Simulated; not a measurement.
The numbers below are computed, except where a source is named.
Re I, configuration [Xe] 4f14 5d5 6s2.

Level of theory: Dirac Kohn-Sham, PBE, spin-unpolarised, spherical densities, point nucleus; open shells are shared between the two j in proportion to 2j + 1; speed of light set to 274.072 atomic units (2 times the physical value, a model run) (a radial shooting solver on a logarithmic mesh with Libxc functionals).

Energy parts (eV):
total: -435212.24
kinetic: 446707.13
electron-nucleus: -1046952.94
Hartree: 173677.86
exchange-correlation: -8644.28

Orbitals (lengths in bohr, moments of r in powers of bohr; r(max) is where P^2 peaks):
orbital  occ.  eigenvalue (eV)       <r^4>   r(max)  small-component weight
1s1/2       2        -66880.22   6.968e-07  0.01289                1.88e-02
2s1/2       2        -11154.85   0.0001111  0.07101                4.17e-03
2p1/2       2        -10693.44  0.00006914  0.05461                4.19e-03
2p3/2       4        -10385.45  0.00007539  0.05622                4.09e-03
3s1/2       2        -2566.169    0.003907   0.1960                1.38e-03
3p1/2       2        -2353.516    0.003471   0.1843                1.37e-03
3p3/2       4        -2287.351    0.003700   0.1876                1.34e-03
3d3/2       4        -1899.904    0.002504   0.1476                1.32e-03
3d5/2       6        -1883.128    0.002558   0.1486                1.31e-03
4s1/2       2        -523.7974     0.09089   0.4410                4.50e-04
4p1/2       2        -434.4898     0.09973   0.4413                4.28e-04
4p3/2       4        -419.2904      0.1064   0.4482                4.17e-04
4d3/2       4        -260.0911      0.1343   0.4439                3.70e-04
4d5/2       6        -256.7828      0.1372   0.4462                3.66e-04
5s1/2       2         -72.8991       2.852    1.006                1.00e-04
4f5/2       6         -49.9982      0.3510   0.4114                2.70e-04
4f7/2       8         -49.3344      0.3568   0.4125                2.69e-04
5p1/2       2         -46.4249       4.462    1.078                8.25e-05
5p3/2       4         -44.1629       4.835    1.098                7.96e-05
5d3/2       2          -6.6167       35.69    1.395                3.77e-05
5d5/2       3          -6.3853       37.55    1.406                3.69e-05
6s1/2       2          -5.0873       269.2    2.789                1.08e-05
6p1/2       0          -1.5047        1257    3.662                5.05e-06
6p3/2       0          -1.3989        1405    3.756                4.76e-06

The highest occupied level is 6s1/2 at -5.087 eV. The density falls to 0.001 e/bohr^3 at r = 4.81 bohr.

Timing: the calculation behind this took 0.26 s of wall time on one thread (processor not recorded).
